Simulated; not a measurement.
Starting geometry of a relaxation: [TiCl3(OSiH3)]+, multiplicity 2.

```xyz
9

Ti    -0.9041     0.9184     0.7271
Cl    -0.7349     3.1002     0.8634
Cl    -0.4846     0.1857     2.6550
Cl    -2.9996     0.4274     0.4098
O      0.1041     0.1866    -0.4839
Si     1.0533    -0.9343    -0.9490
H      2.1860    -1.0321     0.0060
H      1.4946    -0.6409    -2.2754
H      0.2852    -2.2111    -0.9531
```
Charge +1, spin multiplicity 2.

Task: Does this structure survive relaxation with B3LYP (VWN5)/def2-TZVP, unrestricted, and what comes out?

Result: After 27 energy evaluations the energy has fallen by 14.0 kcal/mol and the structure survives with all its Ti–Cl, Ti–O, Si–O and Si–H bonds, and the centre is tetrahedral. The Ti–O–Si unit straightens, and the non-bonded Ti1···Si6 distance, short enough at the start to fall within the distance criterion below, grows (3.17 → 3.51 Å). The end point (Cs): minimum.

Final distances Ti1–Cl2 2.198 Å, Ti1–Cl3 2.154 Å, Ti1–Cl4 2.154 Å, Ti1–O5 1.850 Å; angles at Ti1 99, 110, 110, 112, 112, 112°.

No other multiplicity that converged ends lower. At the end point <S²> = 0.77. Bonds are judged by distance (1.2 times the sum of covalent radii, 1.32 for bridging hydrogen, 1.5 where pieces are held stiffly; atoms across a flat four-ring of two O, N, S or halogen bridges, and doubly bridged s-block atoms, are not joined).
